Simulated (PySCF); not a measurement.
Intended: H3As, charge -1, doublet, at the geometry of the source list (a state made from the parent by changing its charge; the spin is typed, not shown lowest) (in this run its highest filled SCF level lies above zero, so its values depend strongly on the basis, on diffuse functions most of all), TPSS/6-31G* (PySCF).

Here is a job for PySCF.
```python
from pyscf import gto, scf, dft

mol = gto.Mole()
mol.atom = '''
    As    0.008800   -0.006900    0.656000
    H    -0.712800   -0.981800   -0.219600
    H    -0.500400    1.109100   -0.200300
    H     1.204400   -0.120400   -0.236100
'''
mol.basis = '6-31g*'
mol.charge = -1
mol.spin = 1
mol.verbose = 3
mol.build()

mf = dft.UKS(mol)
mf.xc = ',tpss'
mf.kernel()
```

The log (banner, timings and long lists left out):

```
SCF not converged.
SCF energy = -2155.61710209393 after 50 cycles  <S^2> = 0.7501805  2S+1 = 2.0001805
```

Question: Diagnose this run.

Answer: A comma was put ahead of the name, which keeps the correlation part alone. The run doesn't converge: `SCF not converged.`. Mend: 'tpss'.
```diff
 mf = dft.UKS(mol)
-mf.xc = ',tpss'
+mf.xc = 'tpss'
 mf.kernel()
```
The mended run converges to -2237.21363 Eh.
